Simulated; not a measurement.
The gradient vanishes at this geometry of CH5NSi (point group Cs).

```xyz
8

Si     0.5722     0.3984     0.0934
N      1.7783    -0.6666     0.2156
C     -1.1670    -0.2221    -0.1675
H      0.6510     1.9006     0.1627
H      2.7310    -0.3251     0.3593
H     -1.4617    -0.8817     0.6614
H     -1.2229    -0.8133    -1.0928
H     -1.8810     0.6097    -0.2322
```
Charge 0, spin multiplicity 1.

Q: Is this stationary point a minimum or a saddle point for PBE/def2-TZVP, restricted as run? Give the evidence from the Hessian.

A: First-order saddle, 116i cm⁻¹. Modes (cm⁻¹): 116i, 260, 412, 626, 648, 682, 750, 772, 856, 1097, 1230, 1398, 1400, 2099, 2982, 3059, 3074, 3482. The lowest imaginary mode moves mainly H8, H6, H7. Stepping along it and relaxing lowers the energy by 0.67 kcal/mol: the bonds are kept (that point against this one: another conformation, H–C–Si–N torsions 0/120/121° against 59/180°), and the point group is then Cs (minimum). Another start of this set ends 11.8 kcal/mol lower than the final point (bonds 3 C–H, 1 C–Si, 2 H–N, 1 N–Si; Cs).
